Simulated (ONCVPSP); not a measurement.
Transferability test, ONCV potential for silver (Ag)

```
Element                 : silver (Ag)
Generator               : ONCVPSP 4.0.1
Type                    : optimised norm-conserving Vanderbilt (ONCV)
Functional              : LDA (Perdew-Wang 92)
Relativity              : scalar-relativistic
Frozen core             : [Ar] 3d10
Valence charge          : 19
Reference configuration : 4s2 4p6 4d10 5s0.75 5p0.25
Partial waves           : 4s+5s: rc 1.35 bohr, ncon 5, nbas 10, qcut 8.2 1/bohr, 3 projectors, debl 2.8 Ha; 4p+5p: rc 1.90 bohr, ncon 4, nbas 7, qcut 8.5 1/bohr, 2 projectors; 4d: rc 2.00 bohr, ncon 4, nbas 9, qcut 7.2 1/bohr, 1 projector
Local potential         : polynomial inside 1.10 bohr (lpopt 5, dvloc0 3 Ha)
Core correction         : Teter function, fcfact 2.9, rcfact 1.05
```

Energies are relative to the spin-unpolarised reference configuration 4s2 4p6 4d10 5s0.75 5p0.25; without spin polarisation the order of configurations can differ from experiment. Not all tests gave a result: 1 of 4 tests not solved or not reliable.

| valence configuration | charge | ΔE all-electron (eV) | error AE − PS (meV) |
| --- | --- | --- | --- |
| 4s2 4p6 4d10 5s1 5p0 | 0 | -0.972 | +0.2 |
| 4s2 4p6 4d10 5s0 5p0 | +1 | 7.123 | +0.3 |
| 4s2 4p6 4d9 5s2 5p0 | 0 | 2.997 | +15 |

Cost: the ONCVPSP run behind this needed 6 s of wall time on one thread (processor not recorded).
